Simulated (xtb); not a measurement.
The xtb input:
```
$ xtb coord --gfn 2 --json

# file coord
$coord
     -0.0126011473      -0.0052528717       0.2319813807  si
      0.0903046825       2.1386481819      -1.5761618279  h
      0.0861112668      -2.0651079213      -1.6715774636  h
$end
```

Task: What total energy does GFN2-xTB in xtb 6.7.1 give?

Result: -2.669801 Ha

Task: Give the dipole moment at the level GFN2-xTB.

Result: 0.41 D

Task: What is the computed HOMO-LUMO gap (GFN2-xTB)?

Result: 2.17 eV

Task: Predict the partial charges in atom order from GFN2-xTB.

Result: Si1 0.27, H2 -0.13, H3 -0.13
